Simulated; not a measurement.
Computed with an electronic-structure code on PBE0-D4/def2-TZVP structures; ΔE is electronic, products minus reactants. CBS: MP2 limit from def2 TZ/QZ plus the TZ coupled-cluster correction, frozen cores. Each species was taken in one conformer, which may not be the lowest.

Consider the cleavage of the Si–Si bond: `C=C[SiH]([SiH3])[SiH3]` + `NC(N)O` → `NC(O)N[SiH3]` + `C=C[SiH2][SiH3]`.

| level | ΔE (kcal/mol) |
| --- | --- |
| HF/def2-QZVPP | -13.9 |
| CCSD/CBS(def2) | -9.8 |

Q: What does CCSD(T)/CBS give? (Best estimate.)

A: The calculation gave: -9.1 kcal/mol. The listed levels differ from it by -4.8, -0.7 kcal/mol.

Largest T1 diagnostic among the species: 0.013.

From PBE to PBE0 (25 % exact exchange), in def2-TZVPP and without D4, ΔE moves by −1.3 kcal/mol. In def2-TZVPP, CCSD(T) changes the Hartree–Fock value by +4.2 kcal/mol (the triples alone add +0.6 kcal/mol) and MP2 changes it by +3.1 kcal/mol.

CCSD(T)/CBS has its own doubt, a few kJ/mol and more with outer-core shells, so smaller differences from it don't rank the levels.

Wall-clock times of runs on species here: PBE0-D4/def2-TZVP vibrational analysis (3 runs), 78 s to 3.2 min each. They ran on 2 to 4 threads of AMD EPYC 9B14 (where recorded). Some shared hosts; development build.
